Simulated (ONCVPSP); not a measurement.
# Varying the ONCV potential for astatine

Base potential:

ONCVPSP 4.0.1 input, shortened (lines: element, Z, core and valence counts, functional; n l f; lmax; l rc ep ncon nbas qcut; lloc lpopt rc5 dvloc0; l nproj debl; icmod fcfact rcfact), PBE, scalar-relativistic:

```
  At 85.00   13    2        4      upf
    1    0    2.00
    2    0    2.00
    2    1    6.00
    3    0    2.00
    3    1    6.00
    3    2   10.00
    4    0    2.00
    4    1    6.00
    4    2   10.00
    4    3   14.00
    5    0    2.00
    5    1    6.00
    5    2   10.00
    6    0    2.00
    6    1    4.50
    1
    0    1.85    0.00    4    7    2.80
    1    1.65    0.00    3    6    4.20
    4    5    1.35    2.00
    0    1    0.40
    1    2    2.90
    1    0.65    0.00
```

Cutoffs, loose and tight: the cutoffs (Ha) at which the residual kinetic energy of the hardest occupied pseudo-wave falls to 1 and 0.1 mHa per electron. They do not see the model core or the augmentation charge, which bear on the density cutoff. Test errors are all-electron minus pseudo excitation energies from the reference, over the configurations 6s2 6p5; 6s2 6p4; 6s2 6p3; 6s1 6p6. A dash means not determined; rows that change the core or the reference have their own tests.

A true bound ghost makes a file unfit for plane-wave use even where its test errors are small: the radial tests pick states by their node count and pass the ghost by.

| change | outcome | cutoff, loose | cutoff, tight | bound ghosts | GHOST(+) flags above zero | largest test error (meV) |
| --- | --- | --- | --- | --- | --- | --- |
| base | generated | 37 Ha | 70 Ha | s, p | p | -36 |
| core correction none | generated | 37 Ha | 70 Ha | s, p | p | -26 |
| local potential polynomial inside 1.35 bohr (lpopt 5, dvloc0 5 Ha) | generated | 37 Ha | 70 Ha | s, p | none | -45 |
| p: qcut 3 | generated | 33 Ha | 64 Ha | s | p | -39 |
| local potential polynomial inside 1.20 bohr (lpopt 5, dvloc0 0 Ha) | generated | 37 Ha | 70 Ha | s, p | p | -43 |
| p: nbas 7 | generated | 39 Ha | 86 Ha | s | p | -41 |
| reference 6s2 6p5 | generated | 37 Ha | 68 Ha | s, p | none | -140 |

What comes out with this change to the base: p: nproj 1?

outcome: generated; cutoff, loose: 37 Ha; cutoff, tight: 70 Ha; bound ghosts: s, p; GHOST(+) flags above zero: none; largest test error (meV): -61.

Timing: 8 timed runs behind this needed 2.2 to 2.5 s of wall time each (median 2.4 s), on one thread (processor not recorded).
